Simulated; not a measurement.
Pa XLVIII, 44 electrons, occupied as [Kr] 4d8. Calculated with a radial shooting solver on a logarithmic mesh with Libxc functionals: Dirac Kohn-Sham, BLYP, spin-unpolarised, spherical densities, point nucleus; open shells fill j = l - 1/2 first. Some entries of the table are withheld. Estimate them.

orbital,occ.,eigenvalue (hartree),<r^2> (bohr^2),<r> (bohr)
1s1/2,2,-4227.363,0.0002695,0.01386
2s1/2,2,-852.8951,0.003979,0.05743
2p1/2,2,(1),0.002750,0.04659
2p3/2,4,(2),0.003916,0.05668
3s1/2,2,-274.2958,0.02535,0.1484
3p1/2,2,-261.8485,0.02278,(3)
3p3/2,4,-230.6326,0.02861,(4)
3d3/2,4,(5),0.02145,0.1354
3d5/2,6,(6),0.02298,0.1406
4s1/2,2,-121.0511,0.1044,0.3042
4p1/2,2,-115.5082,0.1023,0.3000
4p3/2,4,-105.7088,0.1214,0.3273
4d3/2,4,-97.14470,0.1140,0.3154
4d5/2,4,-95.16343,0.1193,0.3228
4f5/2,0,-84.97649,0.09765,0.2936
4f7/2,0,-84.37261,0.09968,0.2969
5s1/2,0,-67.51786,0.3198,0.5347
5p1/2,0,-64.89273,0.3242,0.5372
5p3/2,0,-60.90204,0.3709,0.5750
5d3/2,0,-56.84964,0.3747,0.5757
5d5/2,0,-56.02813,0.3874,0.5856

Answer. 
(1) 2p1/2 eigenvalue (hartree): -824.9148
(2) 2p3/2 eigenvalue (hartree): -691.5625
(3) 3p1/2 <r> (bohr): 0.1395
(4) 3p3/2 <r> (bohr): 0.1570
(5) 3d3/2 eigenvalue (hartree): -211.2330
(6) 3d5/2 eigenvalue (hartree): -204.8470

The run behind this took 0.07 s on one thread (processor not recorded).
